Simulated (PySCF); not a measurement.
**SiGeCl6O**

The system: SiGeCl6O, a molecule drawn as a unit of a network glass or zeolite (built as: Si Ge, Cl ends, O bridges); neutral, singlet. The structure, one conformer, was relaxed in the gas phase by PBE0-D3(BJ)/def2-SVP. No frequency run checks that it is a minimum.

SMILES: Cl[Si](Cl)(Cl)[O][Ge]([Cl])([Cl])[Cl]

Coordinates in Å:
```
Cl1    -2.407   -0.524   -2.170
Ge2    -0.475   -0.730   -1.329
Cl3    -0.233   -2.653   -0.463
Cl4     1.020   -0.401   -2.794
O5     -0.330    0.493   -0.084
Si6     0.469    0.702    1.331
Cl7     0.498    2.690    1.739
Cl8    -0.485   -0.296    2.825
Cl9     2.374   -0.006    1.159
```

Shieldings: GIAO PBE0/pcSseg-1. Shifts are against computed references at the same level: Si TMS (σ 352.0 ppm). Core levels by delta-SCF with SCAN, pcX-2 on the ionised atom and pcseg-1 elsewhere, spin-free X2C (2p3/2 is the spin-free 2p value less a third of a first-order spin-orbit splitting); from the vacuum level, for chosen atoms.

**Question.** Give the NMR and core-level values of the distinct atoms.

**Answer.** 
```json
{"atoms": "Cl1", "bonded to": "1 Ge", "σ (ppm)": "761.2", "δ (ppm)": "-", "core level (eV)": "-"}
{"atoms": "Ge2", "bonded to": "3 Cl + 1 O", "σ (ppm)": "1256.6", "δ (ppm)": "-", "core level (eV)": "-"}
{"atoms": "Cl3", "bonded to": "1 Ge", "σ (ppm)": "745.2", "δ (ppm)": "-", "core level (eV)": "-"}
{"atoms": "Cl4", "bonded to": "1 Ge", "σ (ppm)": "748.0", "δ (ppm)": "-", "core level (eV)": "-"}
{"atoms": "O5", "bonded to": "1 Ge + 1 Si", "σ (ppm)": "158.1", "δ (ppm)": "-", "core level (eV)": "1s 539.05"}
{"atoms": "Si6", "bonded to": "3 Cl + 1 O", "σ (ppm)": "366.1", "δ (ppm)": "-14.1", "core level (eV)": "2p3/2 110.16"}
{"atoms": "Cl7", "bonded to": "1 Si", "σ (ppm)": "791.2", "δ (ppm)": "-", "core level (eV)": "2p3/2 206.84"}
{"atoms": "Cl8", "bonded to": "1 Si", "σ (ppm)": "780.0", "δ (ppm)": "-", "core level (eV)": "2p3/2 206.80"}
{"atoms": "Cl9", "bonded to": "1 Si", "σ (ppm)": "781.0", "δ (ppm)": "-", "core level (eV)": "2p3/2 206.81"}
```

Values are those of this one static structure; atoms that internal rotation interchanges would show their mean in an NMR spectrum.

**Question.** By CAM-B3LYP/def2-SVPD (TDDFT singlets, Tamm-Dancoff triplets, ionisation by delta-SCF), where does absorption start, and what does vertical ionisation take?

**Answer.** The first singlet with intensity lies at 6.49 eV (f 0.008); what lies below it is dark. The lowest singlet lies at 6.28 eV (f 0.000), the strongest of the first 6 at 7.05 eV (f 0.066), the lowest triplet at 5.83 eV; vertical ionisation takes 11.75 eV.

Shieldings and excitations lack spin-orbit coupling, which matters at and next to atoms heavier than Zn.

Run times: 3 timed runs behind this (inputs of 9 atoms) took 64 s to 13 min of wall time each, on one thread of Arm Neoverse V1. Of these: PBE0/pcSseg-1 NMR shielding, 94 s; TDDFT CAM-B3LYP/def2-SVPD, 13 min. This isn't a like-for-like benchmark. The hosts were shared with other jobs, which can slow a run.
